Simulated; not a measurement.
Abridged output of a molecular run:

```
Functional definition: HF
1804 factors; integrals over basis functions are off by at most 1.0e-3 eV
mean field evaluation 1: about -13230.5360 eV, gradient 4.0e1 eV
mean field evaluation 2: about -13230.8568 eV, gradient 4.1e1 eV
mean field evaluation 4: about -13235.2547 eV, gradient 5.3e0 eV
mean field evaluation 8: about -13235.3537 eV, gradient 5.0e-1 eV
mean field -13235.35613786 eV, -486.3903668197 hartree, gradient 9.6e-6 eV, S^2 0.000000; 0 other end points of the search recorded, 0 dependent functions left out
10 core orbitals not correlated: weight in the atoms' cores, before any rotation towards them, 1.000 or more for the frozen orbitals, at most 0.000 for the correlated occupied ones
reference -13235.35613786 eV, -486.3903668197 hartree; 16, 16 occupied and 283, 283 virtual orbitals, 1804 factors
second order -24.52045099 eV of doubles, -0.00000000 eV of singles
cycle   1  -25.10733994 eV  change   -5.9e-1 eV  update   1.2e-1
cycle   2  -25.78940108 eV  change   -6.8e-1 eV  update   3.8e-2
cycle   3  -25.95828356 eV  change   -1.7e-1 eV  update   1.9e-2
cycle   4  -25.94870777 eV  change    9.6e-3 eV  update   4.9e-3
cycle   5  -25.94662660 eV  change    2.1e-3 eV  update   2.1e-3
cycle   6  -25.94695992 eV  change   -3.3e-4 eV  update   6.8e-4
cycle   7  -25.94663867 eV  change    3.2e-4 eV  update   2.8e-4
cycle   8  -25.94663258 eV  change    6.1e-6 eV  update   1.1e-4
cycle   9  -25.94667052 eV  change   -3.8e-5 eV  update   5.3e-5
cycle  10  -25.94666602 eV  change    4.5e-6 eV  update   1.8e-5
perturbative correction -1.17160184 eV, -0.0430555733 hartree
Total energy: -13262.47440571 eV, -487.3869447819 hartree
```

Its atoms:

```xyz
14

B    -2.142    0.503   -0.910
C    -1.174    1.514   -0.270
Si   -0.156    0.583    1.002
N     0.389   -0.905    0.281
C     1.471   -1.390    0.055
C     2.618   -1.960   -0.214
H    -1.903    0.004   -1.970
H    -3.135    0.171   -0.327
H    -0.470    1.987   -0.959
H    -1.676    2.275    0.340
H    -0.994    0.197    2.161
H     0.989    1.417    1.460
H     3.082   -2.613    0.512
H     3.103   -1.783   -1.163
```

Problem. Which basis set was used?
A. def2-TZVPPD
B. def2-TZVPP
C. def2-SVPD
D. cc-pV(D+d)Z

Solution. B. It gives 309 functions.

Problem. Write the keys of the input that set method, charge and spin (a neutral closed shell needs none for the last two).

Solution. 
```yaml
correlation: {method: ccsd_t}
```

Wall time of a run on this molecule (14 atoms): CCSD(T)/def2-TZVPP single point, 19 min. It ran on 4 threads of Arm Neoverse V1. The host was shared, so the time is rough. The program was a development build.
